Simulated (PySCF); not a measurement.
Bonds (- single, = double, # triple, : aromatic): C1-B2 1.552 Å, B2-Cl3 1.749 Å, B2-Cl4 1.752 Å. C1 carries H5, H6, H7.

[PySCF: B97-2/pcSseg-2 with gauge-including orbitals; geometry from PBE0-D3(BJ)/def2-TZVP; a single conformation; in vacuum; non-relativistic Hamiltonian; one averaged value for each set of equivalent atoms]

References, each an isolated molecule treated in the same way: ¹³C (σref 185.38) and ¹H (σref 31.64) vs TMS; ¹¹B (σref 99.77) against BF3·OEt2; HCl for ³⁵Cl (σref 941.52).

```csv
atoms,nucleus,count,δ (ppm)
B2,¹¹B,1,64.8
H5/H6/H7,¹H,3,?
Cl3/Cl4,³⁵Cl,2,268
C1,¹³C,1,?
```

Question: Estimate the values marked ?.

Answer: 
- C1: 15.4 ppm, methyl carbon bonded to B
- H5/H6/H7: 1.22 ppm, hydrogen on a methyl carbon bonded to B

A carbon bonded to boron is broadened by the quadrupolar boron nucleus and is often missing from a measured spectrum. Shifts are as computed. Against solution values, carbons near 30 ppm lie about +3 ppm off and those near 130 ppm about +7 ppm. Of 1211 compounds with measured shifts, 218 miss one by over three times the rms of a fit or turn the order of signals round; such compounds aren't used in these exercises.

Time and hardware: the B97-2/pcSseg-2 NMR shielding run behind this (7 atoms in its input) took 20 s on one thread of Arm Neoverse N1, with a peak memory of 0.77 GiB. The host was shared with other jobs.
